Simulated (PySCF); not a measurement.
Sr, charge +2, singlet (a state made from the parent by changing its charge) (core potentials on Sr); HF/def2-TZVP (PySCF).

Input for PySCF:
```python
from pyscf import gto, scf

mol = gto.M(
    atom='''
Sr    0.000000    0.000000    0.000000
''',
    basis='def2-tzvp',
    ecp={'Sr': 'def2-tzvp'},
    charge=2,
    spin=0,
    verbose=4,
)

mf = scf.RHF(mol)
mf.kernel()
```

Task: Write the output that PySCF gives for this input, abridged.

Result: 
```
PySCF version 2.14.0

[INPUT] verbose = 4
[INPUT] num. atoms = 1
[INPUT] num. electrons = 8
[INPUT] charge = 2
[INPUT] spin (= nelec alpha-beta = 2S) = 0
[INPUT] symmetry False subgroup None
[INPUT] Mole.unit = angstrom
[INPUT] Symbol           X                Y                Z      unit          X                Y                Z       unit  Magmom
[INPUT]  1 Sr     0.000000000000   0.000000000000   0.000000000000 AA    0.000000000000   0.000000000000   0.000000000000 Bohr   0.0

nuclear repulsion = 0
number of shells = 13
number of NR pGTOs = 53
number of NR cGTOs = 33
basis = def2-tzvp
ecp = {'Sr': 'def2-tzvp'}

******** <class 'pyscf.scf.hf.RHF'> ********
method = RHF
initial guess = minao
damping factor = 0
level_shift factor = 0
DIIS = <class 'pyscf.scf.diis.CDIIS'>
diis_start_cycle = 1
diis_space = 8
diis_damp = 0
SCF conv_tol = 1e-09
SCF conv_tol_grad = None
SCF max_cycles = 50
direct_scf = True
direct_scf_tol = 1e-13
Set gradient conv threshold to 3.16228e-05
Initial guess from minao.
init E= -28.6393923422372
  HOMO = -1.32790358569676  LUMO = -0.29924973934526  gap/eV = 27.99110
cycle= 1 E= -29.7862113897769  delta_E= -1.15  |g|= 0.196  |ddm|= 2.54
  HOMO = -1.57561575389088  LUMO = -0.381747359568516  gap/eV = 32.48681
cycle= 2 E= -29.7890161714115  delta_E= -0.0028  |g|= 0.00937  |ddm|= 0.237
  HOMO = -1.58850037391693  LUMO = -0.382972727036569  gap/eV = 32.80408
cycle= 3 E= -29.7890259420762  delta_E= -9.77e-06  |g|= 0.000669  |ddm|= 0.00882
  HOMO = -1.58784332766796  LUMO = -0.382833136788991  gap/eV = 32.79000
cycle= 4 E= -29.7890260805425  delta_E= -1.38e-07  |g|= 9.65e-05  |ddm|= 0.00136
  HOMO = -1.58784539466959  LUMO = -0.382823924301016  gap/eV = 32.79030
cycle= 5 E= -29.789026083563  delta_E= -3.02e-09  |g|= 1.92e-06  |ddm|= 0.00023
  HOMO = -1.58784389624136  LUMO = -0.382823692011645  gap/eV = 32.79027
cycle= 6 E= -29.7890260835637  delta_E= -7e-13  |g|= 5.03e-08  |ddm|= 5.41e-06
  HOMO = -1.58784394456679  LUMO = -0.382823700780059  gap/eV = 32.79027
Extra cycle  E= -29.7890260835637  delta_E= 7.11e-15  |g|= 5.05e-09  |ddm|= 8.81e-08
converged SCF energy = -29.7890260835637
```
